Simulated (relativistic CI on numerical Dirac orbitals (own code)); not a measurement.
**Electric-dipole transitions in At XVIII**

Computed by Dirac-Coulomb-Breit CI, orbitals from a KLI potential per configuration, a model potential for QED, unscaled Slater integrals (own radial code, finite nucleus).

Configurations in the expansion (outside the closed core [Kr] 4d10): 4f14.5s2.5p6, 4f14.5s2.5p5.5d, 4f14.5s.5p6.5d, 4f14.5s2.5p5.5f, 4f14.5s2.5p5.5g, 4f14.5s.5p6.5f, 4f14.5s2.5p5.6s, 4f13.5s2.5p6.5d, 4f14.5s2.5p5.6p, 4f14.5s.5p6.5g, 4f14.5p6.5d2, 4f14.5p5.5d3, 4f14.5p5.5d2.5f, 4f14.5p5.5d2.5g, 4f14.5p5.5d2.6s. Double excitations out of closed p, d and f shells are left out; levels of such configurations are missing from the list, as are those of other unlisted configurations, and high levels can miss mixing partners. These lack a partner that the ground configuration has and come out too high: 4f13.5s2.5p6.5d, 4f14.5s2.5p5.6p.

```csv
λ vac (Å),Lower,Upper,A (s⁻¹),E lower (eV),E upper (eV)
99.928,4f14.5s2.5p6 1S_0 [1],4f14.5s2.5p5.5d 1P°_1 [13],1.17e+12,0.000,124.074
115.48,4f14.5s2.5p5.5d 3P°_0 [2],4f14.5s2.5p5.5f 3D_1 [23],2.83e+11,74.033,181.399
117.32,4f14.5s2.5p5.5d 3P°_1 [3],4f14.5s2.5p5.5f 3D_1 [25],4.37e+11,76.025,181.707
119.24,4f14.5s2.5p5.5d 3D°_2 [5],4f14.5s2.5p5.5f 3F_2 [27],2.02e+11,78.502,182.477
119.29,4f14.5s2.5p5.5d 3F°_3 [4],4f14.5s2.5p5.6p 3D_2 [26],1.93e+11,77.851,181.787
121.86,4f14.5s2.5p5.5d 3F°_2 [10],4f14.5s2.5p5.5f 3G_3 [56],3.81e+11,112.622,214.367
122.00,4f14.5s2.5p5.5d 1D°_2 [7],4f14.5s2.5p5.5f 1D_2 [29],1.91e+11,83.193,184.817
122.08,4f14.5s2.5p5.5d 3F°_4 [6],4f14.5s.5p6.5d 3D_3 [28],1.24e+11,81.843,183.404
122.12,4f14.5s2.5p5.5d 3D°_2 [5],4f14.5s2.5p5.5f 1F_3 [22],2.47e+11,78.502,180.031
123.19,4f14.5s2.5p5.5d 3F°_3 [4],4f14.5s2.5p5.5f 3G_4 [20],3.64e+11,77.851,178.495
123.72,4f14.5s2.5p5.5d 1D°_2 [7],4f14.5s.5p6.5d 3D_3 [28],3.00e+11,83.193,183.404
127.25,4f14.5s2.5p5.5d 3D°_3 [8],4f14.5s.5p6.5d 3D_3 [28],1.72e+11,85.971,183.404
127.36,4f14.5s2.5p5.5d 3P°_2 [11],4f14.5s2.5p5.5f 3D_3 [58],4.09e+11,118.980,216.329
128.35,4f14.5s2.5p5.5d 3F°_4 [6],4f14.5s2.5p5.5f 3G_5 [19],3.61e+11,81.843,178.444
129.15,4f14.5s2.5p5.5d 3F°_3 [12],4f14.5s2.5p5.5f 3G_4 [57],3.60e+11,120.061,216.059
129.87,4f14.5s2.5p5.5d 3D°_3 [8],4f14.5s2.5p5.5f 3F_4 [24],3.27e+11,85.971,181.442
130.25,4f14.5s2.5p5.5f 3G_5 [19],4f14.5s.5p6.5f 3F°_4 [72],2.05e+11,178.444,273.633
131.97,4f14.5s2.5p6 1S_0 [1],4f14.5s2.5p5.5d 3D°_1 [9],3.06e+11,0.000,93.946
133.06,4f14.5s2.5p5.5d 1P°_1 [13],4f14.5s2.5p5.5f 3F_2 [59],2.69e+11,124.074,217.252
135.71,4f14.5s2.5p5.5f 1D_2 [29],4f14.5s.5p6.5f 1F°_3 [75],4.07e+11,184.817,276.176
136.44,4f14.5s2.5p5.5d 3D°_1 [9],4f14.5s2.5p5.5f 1D_2 [29],2.93e+11,93.946,184.817
137.41,4f14.5s.5p6.5d 3D_3 [28],4f14.5s.5p6.5f 3F°_4 [72],2.82e+11,183.404,273.633
154.93,4f14.5s.5p6.5d 3D_3 [18],4f14.5s2.5p5.5g 3F°_4 [67],1.20e+11,172.420,252.446
167.51,4f14.5s2.5p5.5f 3G_4 [20],4f14.5s2.5p5.5g 3H°_5 [68],2.25e+11,178.495,252.509
167.85,4f14.5s2.5p5.5f 1F_3 [22],4f14.5s2.5p5.5g 1G°_4 [69],2.11e+11,180.031,253.897
168.17,4f14.5s2.5p5.5f 3D_3 [58],4f14.5s2.5p5.5g 3F°_4 [78],2.83e+11,216.329,290.056
168.82,4f14.5s2.5p5.5f 3G_5 [19],4f14.5s2.5p5.5g 3H°_6 [66],2.32e+11,178.444,251.887
169.48,4f14.5s2.5p5.5f 3G_4 [57],4f14.5s2.5p5.5g 3H°_5 [77],2.31e+11,216.059,289.216
170.78,4f14.5s2.5p5.5f 3F_4 [24],4f14.5s2.5p5.5g 3G°_5 [70],2.14e+11,181.442,254.041
355.01,4f14.5s2.5p5.6s 3P°_2 [14],4f14.5s2.5p5.6p 3D_3 [30],2.77e+10,159.624,194.548
```

Terms are leading LS components. Brackets give the number of a level in order of energy, since labels repeat. The list gives strong lines, with weight on those to low levels, without lines whose two gauges differ by over a factor of 2.5, among the lowest 161 of 1282 levels, so that lines to higher ones, which can be the strongest, are missing. Levels whose partners in the same complex of configurations lie outside the list can be far off, and so can their lines. Rates are taken at the computed energies, electric ones in the length gauge.

At this charge energies of transitions that change n are usually good to better than 1 %, and those within a shell (Δn = 0) to a few per cent.

LS names give the leading component of a level, which can be under half, so a name can repeat, a term be missing and a line seem to break the LS rules.

Cost: the calculation behind this took 1.4 s of wall time on one thread of AMD EPYC 9R45 (Zen 5). The host was shared, so the time is rough.
